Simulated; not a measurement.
Values are calculated unless marked as measured or tabulated.
Fr I, configuration [Rn] 7s1 (the NIST ground configuration).

Level of theory: scalar-relativistic Kohn-Sham, BLYP, spin-polarised, spherical densities, finite nucleus; open shells are filled with parallel spins first (spin-orbit coupling, left out, can overturn this in heavy ions); Fermi nuclear charge, rms radius 5.6951 fm (a radial shooting solver on a logarithmic mesh with Libxc functionals).

Energy parts (hartree):
| part | energy |
|---|---|
| total | -24249.5591 |
| kinetic | 27894.6013 |
| electron-nucleus | -60889.8232 |
| Hartree | 9174.5302 |
| exchange-correlation | -428.8675 |

Orbitals (lengths in bohr, moments of r in powers of bohr; r(90%) holds 90 % of the orbital's charge):
| orbital | occ. | eigenvalue (hartree) | r(90%) | <r^4> | <1/r> |
|---|---|---|---|---|---|
| 1s up | 1 | -3723.346 | 0.0273 | 2.624e-07 | 111.3 |
| 1s down | 1 | -3723.346 | 0.0273 | 2.624e-07 | 111.3 |
| 2s up | 1 | -681.2214 | 0.0970 | 0.00003690 | 26.21 |
| 2s down | 1 | -681.2213 | 0.0970 | 0.00003690 | 26.21 |
| 2p up | 3 | -576.1516 | 0.0934 | 0.00003193 | 22.50 |
| 2p down | 3 | -576.1516 | 0.0934 | 0.00003193 | 22.50 |
| 3s up | 1 | -168.0296 | 0.236 | 0.001310 | 9.697 |
| 3s down | 1 | -168.0295 | 0.236 | 0.001310 | 9.697 |
| 3p up | 3 | -138.4022 | 0.245 | 0.001506 | 8.639 |
| 3p down | 3 | -138.4021 | 0.245 | 0.001506 | 8.639 |
| 3d up | 5 | -110.3932 | 0.230 | 0.001158 | 8.065 |
| 3d down | 5 | -110.3931 | 0.230 | 0.001158 | 8.065 |
| 4s up | 1 | -40.63138 | 0.501 | 0.02747 | 4.207 |
| 4s down | 1 | -40.63127 | 0.501 | 0.02747 | 4.207 |
| 4p up | 3 | -30.92954 | 0.542 | 0.03739 | 3.747 |
| 4p down | 3 | -30.92941 | 0.542 | 0.03739 | 3.747 |
| 4d up | 5 | -20.39630 | 0.580 | 0.04838 | 3.380 |
| 4d down | 5 | -20.39615 | 0.580 | 0.04838 | 3.380 |
| 4f up | 7 | -8.96137 | 0.622 | 0.06424 | 3.019 |
| 4f down | 7 | -8.96122 | 0.622 | 0.06424 | 3.019 |
| 5s up | 1 | -8.13105 | 1.06 | 0.5593 | 1.841 |
| 5s down | 1 | -8.13079 | 1.06 | 0.5592 | 1.841 |
| 5p up | 3 | -5.26327 | 1.21 | 0.9437 | 1.589 |
| 5p down | 3 | -5.26294 | 1.21 | 0.9435 | 1.589 |
| 5d up | 5 | -2.10604 | 1.52 | 2.347 | 1.271 |
| 5d down | 5 | -2.10547 | 1.52 | 2.346 | 1.271 |
| 6s up | 1 | -1.03620 | 2.53 | 17.95 | 0.7382 |
| 6s down | 1 | -1.03521 | 2.53 | 17.87 | 0.7384 |
| 6p up | 3 | -0.43995 | 3.35 | 54.95 | 0.5644 |
| 6p down | 3 | -0.43771 | 3.33 | 53.58 | 0.5663 |
| 7s up | 1 | -0.08246 | 8.04 | 1794 | 0.2290 |

The highest occupied level is 7s up at -2.244 eV. The density falls to 0.001 e/bohr^3 at r = 4.93 bohr. For comparison, the ionisation energy in NIST's Atomic Spectra Database is 4.073 eV (measured). In exact Kohn-Sham theory the highest level is minus the ionisation energy, but local and semilocal functionals leave it too shallow, through self-interaction and a potential that decays too fast; potentials with the right tail come closer.

The calculation behind this took 0.3 s (wall time) on one thread (processor not recorded).
